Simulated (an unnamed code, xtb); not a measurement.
One start relaxed at several levels (xtb for GFN2-xTB, else the unnamed code in def2-TZVP; correlated levels with the program's default frozen cores; the unnamed code runs unrestricted): BClH (intended: SMILES [BH]Cl), positions of B1 and Cl2 exchanged.

```xyz
3

B      0.0729     0.9648    -0.9513
Cl    -0.3891    -0.0622     0.2722
H      0.3163    -0.9027     0.6792
```
Charge 0, spin multiplicity 2.

Bonds are judged by distance (1.2 times the sum of covalent radii, 1.32 for bridging hydrogen, 1.5 where pieces are held stiffly; atoms across a flat four-ring of two O, N, S or halogen bridges, and doubly bridged s-block atoms, are not joined).

The multiplicity alone is fixed; the levels may sit in different spatial states.

```
level                  first stationary point  lowering from it (kcal/mol)                                    final structure  point group  Cl–H bonds (Å)  lowest mode (cm⁻¹)  rough cost (core-s, shared machine)
--------  -----------------------------------  ---------------------------  -------------------------------------------------  -----------  --------------  ------------------  -----------------------------------
GFN2-xTB  minimum of the loosely bound pieces                          0.0  complex of BCl + H (closest contact Cl···H 2.4 Å)           Cs               -                  70                                    -
HF        minimum of the loosely bound pieces                          0.0   complex of ClH + B (closest contact B···H 2.8 Å)          C∞v           1.270                  74                                   60
MP2       minimum of the loosely bound pieces                          0.0   complex of ClH + B (closest contact B···H 2.4 Å)          C∞v           1.290                 110                                  100
CCSD(T)   minimum of the loosely bound pieces                          0.0   complex of ClH + B (closest contact B···H 2.4 Å)          C∞v               ?                   ?                                 2000
```

Q: Estimate the withheld CCSD(T) entries.

A: 
- CCSD(T), Cl–H bonds (Å): 1.291
- CCSD(T), lowest mode (cm⁻¹): 102

Which piece holds the spin is not read from the run. Distances between the pieces and their soft modes are only loosely converged.
GFN2-xTB: Another start of this set ends 75.2 kcal/mol lower at this level (the intended structure, SMILES [BH]Cl; Cs).
GFN2-xTB: This xTB method has no spin polarisation; the multiplicity only sets the occupations.
HF: Another start of this set ends 74.0 kcal/mol lower at this level (the intended structure, SMILES [BH]Cl; Cs).
HF: At the end point <S²> = 0.76.
MP2: Another start of this set ends 84.3 kcal/mol lower at this level (the intended structure, SMILES [BH]Cl; Cs).
MP2, CCSD(T): At the end point <S²> of the reference = 0.76.
CCSD(T): Another start of this set ends 77.9 kcal/mol lower at this level (the intended structure, SMILES [BH]Cl; Cs).
